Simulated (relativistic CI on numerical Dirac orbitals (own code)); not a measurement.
**Inner-shell lines of Xe20+**

Calculated at this level of theory: Dirac-Coulomb-Breit CI, orbitals from a KLI potential per configuration, a model potential for QED, valence Slater integrals scaled by 0.9 (own radial code, finite nucleus).

CI space (outside the closed core [Ne] 3s2 3d10): 3p6.4s2.4p4, 3p5.4s2.4p4.4d, 3p5.4s2.4p4.5s, 3p5.4s2.4p4.5d, 3p6.4s.4p5, 3p5.4s.4p5.5d, 3p5.4s.4p5.5s. Levels of other configurations are missing.

The table holds the strongest lines. The upper levels have an inner-shell vacancy. Auger decay, open to those above the ionisation limit, is not computed, and radiative decays to configurations outside the model are missing too. Absolute energies can be off by a few tenths of a per cent, so close lines can change order. LS names give the leading component, which can be well under half, for lower levels too. Brackets number the levels in order of energy.

```csv
E (eV),Upper,Lower,A (s⁻¹),gA (s⁻¹)
949.21,3p5.4s2.4p4.4d 3P°_2 [25],3p6.4s2.4p4 3P_2 [1],4.02e+12,2.01e+13
950.38,3p5.4s2.4p4.4d 3D°_3 [28],3p6.4s2.4p4 3P_2 [1],3.05e+12,2.14e+13
951.90,3p5.4s2.4p4.4d 3P°_1 [30],3p6.4s2.4p4 3P_2 [1],5.18e+12,1.55e+13
952.20,3p5.4s2.4p4.4d 3D°_3 [31],3p6.4s2.4p4 3P_2 [1],6.45e+12,4.51e+13
952.27,3p5.4s2.4p4.4d 3D°_2 [70],3p6.4s2.4p4 3P_1 [3],6.38e+12,3.19e+13
952.69,3p5.4s2.4p4.4d 1P°_1 [80],3p6.4s2.4p4 1D_2 [4],5.87e+12,1.76e+13
952.91,3p5.4s2.4p4.4d 3D°_1 [47],3p6.4s2.4p4 1S_0 [2],8.05e+12,2.41e+13
953.19,3p5.4s2.4p4.4d 1F°_3 [81],3p6.4s2.4p4 1D_2 [4],8.72e+12,6.11e+13
954.62,3p5.4s2.4p4.4d 1P°_1 [106],3p6.4s2.4p4 3P_0 [5],6.28e+12,1.89e+13
954.70,3p5.4s2.4p4.4d 3D°_1 [75],3p6.4s2.4p4 3P_1 [3],8.03e+12,2.41e+13
955.30,3p5.4s2.4p4.4d 1D°_2 [87],3p6.4s2.4p4 1D_2 [4],8.23e+12,4.11e+13
1011.58,3p5.4s2.4p4.4d 3P°_2 [116],3p6.4s2.4p4 3P_2 [1],4.12e+12,2.06e+13
1012.29,3p5.4s2.4p4.4d 3D°_3 [117],3p6.4s2.4p4 3P_2 [1],1.82e+12,1.28e+13
1014.43,3p5.4s2.4p4.4d 3F°_3 [148],3p6.4s2.4p4 1D_2 [4],4.57e+12,3.20e+13
1015.13,3p5.4s2.4p4.4d 3D°_3 [121],3p6.4s2.4p4 3P_2 [1],3.01e+12,2.10e+13
1178.79,3p5.4s2.4p4.5d 3D°_3 [214],3p6.4s2.4p4 3P_2 [1],3.40e+12,2.38e+13
1179.98,3p5.4s2.4p4.5d 1P°_1 [234],3p6.4s2.4p4 1S_0 [2],4.37e+12,1.31e+13
1180.68,3p5.4s2.4p4.5d 1D°_2 [294],3p6.4s2.4p4 1D_2 [4],3.00e+12,1.50e+13
1182.98,3p5.4s2.4p4.5d 3D°_1 [331],3p6.4s2.4p4 3P_0 [5],5.28e+12,1.58e+13
1183.75,3p5.4s2.4p4.5d 1F°_3 [312],3p6.4s2.4p4 1D_2 [4],1.93e+12,1.35e+13
```

The run behind this took 0.94 s on one thread (processor not recorded).
